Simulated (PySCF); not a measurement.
Level of theory: TPSSh-D3(BJ)/def2-TZVP // TPSS-D3(BJ)/def2-SVP in PySCF. Gas-phase values, no solvent. One relaxed conformer stands for a flexible species; it need not be the lowest. 

Reference species: [Ta(OH)5] (neutral, multiplicity 1).

```yaml
LUMO: -1.35 eV
HOMO: -7.63 eV
mean_distance_from_the_central_atom_to_its_bonded_neighbours: 1.938 Å
```

After one change: the LUMO falls by 0.78 eV; the HOMO increases by 1.33 eV; the mean distance from the central atom to its bonded neighbours increases by 0.205 Å.

### Question
What was changed between the two runs? The new species is one of these.
(A) [Ta(OH)(CH3)4]
(B) [Ta(OH)2(CH3)3]
(C) [Ta(OH)3(CH3)2]

### Answer
A, [Ta(OH)(CH3)4]
